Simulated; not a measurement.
Question: Neutral meitnerium, 109 electrons, occupied as [Rn] 5f14 6d7 7s2 (a chosen configuration; the ground configuration is not known). Method: Dirac Kohn-Sham, HCTH/407, spin-unpolarised, spherical densities, point nucleus; open shells fill j = l - 1/2 first; computed with a radial shooting solver on a logarithmic mesh with Libxc functionals.

Spin-orbit splittings of the eigenvalues, e(l+1/2) - e(l-1/2), with zeta = 2 splitting/(2l+1) and mean radii in bohr:

shell  occ.  splitting (eV)  zeta (eV)  <r> j=l-1/2  <r> j=l+1/2
2p        6            9334       6223      0.03315      0.04605
3p        6            2245       1497       0.1037       0.1267
3d       10               ?          ?       0.1081       0.1145
4p        6           633.2      422.1       0.2361       0.2785
4d       10           104.8      41.92       0.2701       0.2816
4f       14           30.51      8.718       0.2612       0.2665
5p        6           177.3      118.2       0.4876       0.5726
5d       10           25.38      10.15       0.6100       0.6363
5f       14           4.961      1.417       0.7651       0.7845
6p        6           33.89      22.59        1.078        1.327
6d        7           2.225     0.8902        1.884        2.076

Estimate the 3d splitting.

Answer: 395.3 eV (zeta = 158.1 eV).

The calculation behind this took 0.2 s (wall time) on one thread (processor not recorded).
